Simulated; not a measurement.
Reactions of `C[SiH](O)[SiH](O)F`.

Isolated molecules relaxed with PBE0-D4/def2-TZVP; ΔE leaves out vibrations. CCSD(T)/CBS is the MP2 limit (def2-TZVPP, def2-QZVPP) plus CCSD(T) − MP2 in def2-TZVPP, frozen cores. This one scheme is used for every species. def2 core potentials past Kr. For Sb, V outer-core shells are correlated without core-valence functions, which leaves a few kJ/mol of doubt a bond. Scalar relativity is left out up to krypton. Each species was taken in one conformer, which may not be the lowest.

```
                                                                                                   reaction  CCSD(T)/CBS(def2) (kJ/mol)
                                 `C[Si@H](O)[Si@H](O)F` + `CN[SiH2]O` → `CN([SiH2]O)[SiH](O)F` + `C[SiH2]O`                         -99
                           `C[Si@H](O)[Si@H](O)F` + `FCC(F)OC(F)F` → `C[SiH](O)[Si](O)(F)F` + `CC(F)OC(F)F`                        -267
                                `C[Si@H](O)[Si@H](O)F` + `C=C[SiH2]O` → `C=C[SiH](C)O` + `O[SiH2][SiH](O)F`                           ?
                                 `C[Si@H](O)[Si@H](O)F` + `O[SiH](O)O` → `C[SiH](O)O[SiH](O)O` + `O[SiH2]F`                           ?
                                   `C[Si@H](O)[Si@H](O)F` + `[OH][SbH2]` → `C[SiH](O)[SbH2]` + `O[SiH](O)F`                        -179
`C[Si@H](O)[Si@H](O)F` + `[NH]=[V]([NH2])([NH2])[NH2]` → `C[N]=[V]([NH2])([NH2])[NH2]` + `O[SiH2][SiH](O)F`                           ?
              `C[Si@H](O)[Si@H](O)F` + `O[Si](O)(O)O[SiH2]F` → `O[SiH](F)O[SiH2]F` + `C[SiH](O)[Si](O)(O)O`                          -3
              `C[Si@H](O)[Si@H](O)F` + `O[SiH2]N[Si](O)(O)O` → `C[SiH](O)[Si](O)(O)O` + `O[SiH2]N[SiH](O)F`                           3
         `C[Si@H](O)[Si@H](O)F` + `O[SiH](O)O[SiH](O)Cl` → `O[Si@H](Cl)[Si@@H](O)F` + `C[SiH](O)O[SiH](O)O`                          -2
    `C[Si@H](O)[Si@H](O)F` + `O[Si@H](F)N[Si@H](O)Cl` → `C[Si@H](O)N[Si@@H](O)F` + `O[Si@H](Cl)[Si@@H](O)F`                           2
```

Q: Fill in the missing values. (An estimate is asked.)

A: Computed: `C[Si@H](O)[Si@H](O)F` + `C=C[SiH2]O` → `C=C[SiH](C)O` + `O[SiH2][SiH](O)F`: -0.4 kJ/mol; `C[Si@H](O)[Si@H](O)F` + `O[SiH](O)O` → `C[SiH](O)O[SiH](O)O` + `O[SiH2]F`: -159.0 kJ/mol; `C[Si@H](O)[Si@H](O)F` + `[NH]=[V]([NH2])([NH2])[NH2]` → `C[N]=[V]([NH2])([NH2])[NH2]` + `O[SiH2][SiH](O)F`: +50.6 kJ/mol.

Largest T1 diagnostic: 0.032, for `[NH]=[V]([NH2])([NH2])[NH2]`, so its coupled-cluster energy is less sure.

Wall times of runs on species here (5 to 15 atoms): PBE0-D4/def2-TZVPP single point (27 runs), 1.1 to 20 s each on 2 to 4 threads, plus one NVIDIA H100 GPU for 13 of the runs; MP2/def2-QZVPP single point (25 runs), 4.2 to 46 s each on 2 to 4 threads, plus one NVIDIA H100 GPU for 15 of the runs; CCSD(T)/def2-TZVPP single point (27 runs), 2.9 s to 6.8 min each on 2 to 4 threads, plus one NVIDIA H100 GPU for 16 of the runs; PBE0-D4/def2-TZVP vibrational analysis (14 runs), 27 s to 5.1 min each on 2 to 4 threads, plus one NVIDIA H100 GPU for 3 of the runs. They ran on various AMD EPYC and Arm Neoverse processors (where recorded). Some hosts and some GPUs were shared with other jobs. The program was a development build.
